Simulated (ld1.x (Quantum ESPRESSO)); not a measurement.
# Transferability test, PAW potential for Fm

fermium, PAW, made with ld1.x (Quantum ESPRESSO) 7.5 (BLYP, fully relativistic). Core [Xe] 4f14 5d10, reference 5f11.5 6s2 6p6 6d0.5 7s2 7p0. Waves: 6s (bound): rcut 1.60, rcutus 1.80 bohr; 7s (bound): rcut 1.60, rcutus 1.80 bohr; 6p (bound): rcut 2.25, rcutus 2.35 bohr; 7p (bound, empty): rcut 2.25, rcutus 2.35 bohr; 6d (bound): rcut 2.85, rcutus 3.00 bohr; 6d channel at 2.25 Ry: rcut 2.85, rcutus 3.00 bohr; 5f (bound): rcut 1.10, rcutus 1.20 bohr; 5f channel at 0.3 Ry: rcut 1.10, rcutus 1.20 bohr. Local part: all-electron potential smoothed inside 2.25 bohr (lloc = -2). Core correction: Bessel-smoothed model core, default radius (core density twice the valence density). Augmentation charge: PSQ, inside the norm-conserving radii.

Open shells are filled in proportion to 2j + 1 (rel_dist='average').

Energies are relative to the spin-unpolarised reference configuration 5f11.5 6s2 6p6 6d0.5 7s2 7p0; without spin polarisation the order of configurations can differ from experiment.

```csv
valence configuration,charge,ΔE all-electron (eV),error AE − PS (meV)
5f12 6s2 6p6 6d0 7s1 7p0,+1,4.247,-7.1
5f11 6s2 6p6 6d0 7s0 7p0,+3,43.680,-0.2
5f11 6s2 6p6 6d1 7s1 7p0,+1,10.970,-0.7
5f12 6s2 6p6 6d0 7s1 7p1,0,0.866,-7.5
5f11 6s2 6p6 6d1 7s2 7p0,0,3.400,-5.4
```

Problem. What are ΔE and the potential's error for 5f12 6s2 6p6 6d0 7s2 7p0?

Solution. ΔE = -2.510 eV all-electron; the error (AE − PS) is -5.5 meV.

Problem. What are ΔE and the potential's error for 5f12 6s2 6p6 6d0 7s0 7p0?

Solution. ΔE = 17.040 eV all-electron; the error (AE − PS) is -9.1 meV.

Levels in the configuration 5f11 6s2 6p6 6d1 7s2 7p0:

| level | all-electron (eV) | pseudo (eV) |
| --- | --- | --- |
| 5f j=5/2 | -10.390 | -10.405 |
| 5f j=7/2 | -8.328 | -8.341 |
| 6s j=1/2 | -63.677 | -63.684 |
| 6p j=1/2 | -39.900 | -39.894 |
| 6p j=3/2 | -24.563 | -24.558 |
| 6d j=3/2 | -1.895 | -1.886 |
| 6d j=5/2 | -1.288 | -1.282 |
| 7s j=1/2 | -4.782 | -4.780 |

The ghost test of this file was not conclusive.

Cost: the calculation behind this needed 6.9 s (wall time) on one thread (processor not recorded).
